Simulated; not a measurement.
The gradient vanishes at this geometry of NiH2.

```xyz
3

Ni     0.0006     0.0380    -0.9823
H      0.8482    -0.0209     0.4917
H     -0.8488    -0.0172     0.4907
```
Charge 0, spin multiplicity 5.

Problem. Is this stationary point a minimum or a saddle point for PBE/def2-TZVP, unrestricted? Give the evidence from the Hessian.

Solution. Minimum. Modes (cm⁻¹): 671, 1124, 1221. At this level the state lies 96.7 kcal/mol above the end found at multiplicity 1. At this point <S²> = 6.00.
